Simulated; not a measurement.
Question: The mean radii <r> (bohr) of the occupied orbitals of an atom or ion are listed with their occupations. All-electron calculation, non-relativistic Kohn-Sham, SCAN, spin-polarised, spherical densities, point nucleus; meta-GGA in the generalised Kohn-Sham scheme. Program: a radial shooting solver on a logarithmic mesh with Libxc functionals.

| orbital | occ. | <r> |
|---|---|---|
| 1s | 2 | 0.01279 |
| 2s | 2 | 0.05305 |
| 2p | 6 | 0.04463 |
| 3s | 2 | 0.1297 |
| 3p | 6 | 0.1223 |
| 3d | 10 | 0.1051 |
| 4s | 2 | 0.2651 |
| 4p | 6 | 0.2618 |
| 4d | 10 | 0.2525 |
| 4f | 14 | 0.2307 |
| 5s | 2 | 0.5102 |
| 5p | 6 | 0.5198 |
| 5d | 10 | 0.5414 |
| 5f | 14 | 0.5897 |
| 6s | 2 | 1.020 |
| 6p | 6 | 1.082 |
| 6d | 10 | 1.267 |
| 7s | 2 | 2.376 |
| 7p | 6 | 2.790 |

Name the element and its charge. Open shells, if any, are filled with parallel spins first.

Answer: Z = 118, oganesson, charge 0: Og in [Rn] 5f14 6d10 7s2 7p6. The 1s radius gives Z: for a bare nucleus <r> = 1.5/Z, 0.01271 bohr for Z = 118, and screening makes it slightly larger (0.01279 here). The occupations add up to 118, and the charge is Z minus that.

Run time: the calculation behind this took 0.29 s of wall time on one thread (processor not recorded).
